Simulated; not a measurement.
Program: an electronic-structure code.

The input (input.yaml):

```yaml
crystal:
  periodic: [false, false, false]
  atoms:
    - { symbol: Ta, position_ang: [-0.000924, -0.012146, -0.043451] }
    - { symbol: "N", position_ang: [1.944223, -0.320549, -0.059618] }
    - { symbol: H, position_ang: [2.395211, -0.18056, 0.846607] }
    - { symbol: H, position_ang: [2.593723, -0.206801, -0.855173] }
    - { symbol: F, position_ang: [0.225226, 0.089308, 1.82812] }
    - { symbol: Cl, position_ang: [0.200859, 0.239793, -2.370199] }
    - { symbol: Cl, position_ang: [-1.258491, 1.998792, 0.104863] }
    - { symbol: Cl, position_ang: [-1.122391, -2.030314, -0.022888] }
basis:
  gaussian: { orbitals: def2-SVP }
hamiltonian:
  xc: pbe
md:
  timestep: 0.25
  n_steps: 25
  ensemble: nve
  temperature: 2000.0
  initial_velocities: maxwell_boltzmann
  seed: 216201
  friction: 0.01
```

Command:

```bash
$ dft run input.yaml --threads 4 --pin off --max-ram 5120MiB --backend cpu --events-out ev --progress --plain --runs-dir out
```

Task: What happens when this is run?

Result: The program refused the input.

```
Error: invalid value for `md.friction`: only applies to ensemble: nvt_langevin or npt_langevin — drop it or switch ensemble
```

Timing: the PBE/def2-SVP dynamics run behind this (8 atoms in its input) lasted 0.02 s of wall time on 4 threads of Arm Neoverse V2. The host was shared with other jobs. The program was a development build.
